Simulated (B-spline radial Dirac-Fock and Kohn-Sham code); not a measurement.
**Auger decay of the M1 hole in Sg⁷⁺**

System: seaborgium as Sg⁷⁺, configuration 1s2 2s2 2p6 3s2 3p6 3d10 4s2 4p6 4d10 4f14 5s2 5p6 5d10 5f13 6s2 6p6 (tabulated as the ground configuration, which this calculation does not bear out).

These are calculated numbers from a radial finite-basis atomic code; the model is independent-particle rates on relativistic LDA orbitals of the hole state (multipoles up to L = 3, Coulomb Auger matrix elements, transition energies from Dirac-Fock). Kinetic energies are configuration averages from the vacuum level; the two-hole energies are estimated from single-hole states.

```
transition  kinetic energy (eV)  width (meV)  share (%)
   M1-M2O5                146.8          317        1.6
   M1-M4N1                474.9          576        2.9
   M1-M3N3                517.6          422        2.1
   M1-M5N1                817.1          755        3.8
   M1-M3N5                956.5          598        3.0
   M1-M3N6                    –         4200       21.2
   M1-M3N7                    –         4860       24.5
   M1-M3O6               2210.1          466        2.3
   M1-M3O7               2214.3          528        2.7
   M1-M5N7                    –          383        1.9
```

A dash stands for an energy that rests on an unreliable hole state.

Coster-Kronig rates are the weakest part of this model and often come out 1.5 to 2.5 times too large. The listed channels hold 66 % of the non-radiative rate. Summed by principal shells, of 19.8 eV in all: MMN 71.9 %, MMO 15.8 %, MNN 7.1 %, MNO 2.6 %, MMP 2.2 %, MNP 0.3 %.
